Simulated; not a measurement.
Reactions of C₂H₆F₂Si (`FC[SiH2]CF`).

Gas-phase electronic energies from the program, PBE0-D4/def2-TZVP geometries. CBS: MP2 limit from def2 TZ/QZ plus the TZ coupled-cluster correction, frozen cores. This one scheme is used for every species, atoms too. Functionals use def2-TZVPP. B3LYP here is the variant with VWN-RPA as its local correlation; programs differ in this. No spin–orbit coupling; open shells (•) take unrestricted orbitals. Spin–orbit coupling would lower the free atoms: a little for C, F, Si. Elements past krypton have def2 core potentials. For Br, Te outer-core shells are correlated without core-valence functions, so the limit isn't a true one: a few kJ/mol of doubt a bond, and 10 to 20 or more in all where bonds break to atoms. Scalar relativity is left out up to krypton. Each species was taken in one conformer, which may not be the lowest. Close contacts that the SMILES don't draw, and that count in the energies: Al···F 2.01 Å in `FC[SiH2][NH][AlH2]`.

```
                                                           reaction  HF/CBS(def2) (kJ/mol)  PBE0-D4 (kJ/mol)  B3LYP-D4 (kJ/mol)
                `FC[SiH2]CF` + CH₃OH → `CO[SiH2]CF` + fluoromethane                   -131              -105               -114
                   `FC[SiH2]CF` + H–F → `FC[SiH2]F` + fluoromethane                   -180              -141               -151
                                      `FC[SiH2]CF` → `C[SiH2]C(F)F`                    -54               -58                -53
                            `FC[SiH2]CF` → 2 C• + 2 F• + 6 H• + Si•                   2864              3892               3895
                  `FC[SiH2]CF` + silanol → `FCO[SiH3]` + `FC[SiH3]`                     13                28                 26
                     `FC[SiH2]CF` → `FC[SiH2]F` + `[CH2]` (triplet)                     78               240                233
                       `FC[SiH2]CF` + H₂Te → `FC[TeH]` + `FC[SiH3]`                     27                23                 22
`FC[SiH2]CF` + `[NH2][AlH2]` → `FC[SiH2][NH][AlH2]` + fluoromethane                   -104               -91                -93
                                   `FC[SiH2]CF` → `FCCF` + `[SiH2]`                    187               226                214
                  `FC[SiH2]CF` + HBr → `FC[SiH2]Br` + fluoromethane                   -128              -114               -112
```

Give the CCSD(T)/CBS values in the same order. (Best estimate.)

The program gave: -113, -148, -56, 3899, 31, 230, 19, -102, 214, -117 kJ/mol.

Largest T1 diagnostic: 0.014, for `[SiH2]`.

Wall-clock times of runs on species here (2 to 12 atoms): PBE0-D4/def2-TZVPP single point (19 runs), 0.15 to 3.6 s each; B3LYP-D4/def2-TZVPP single point (19 runs), 0.25 to 6 s each; PBE0-D4/def2-TZVP relaxation (19 runs), 0.76 to 45 s each; CCSD(T)/def2-TZVPP single point (19 runs), 0.25 s to 2.9 min each; PBE0-D4/def2-TZVP vibrational analysis (15 runs), 0.9 s to 2 min each. They ran on 2 to 4 threads of various AMD EPYC, Arm Neoverse and Intel Xeon processors (where recorded). Some hosts were shared, and the program was a development build.
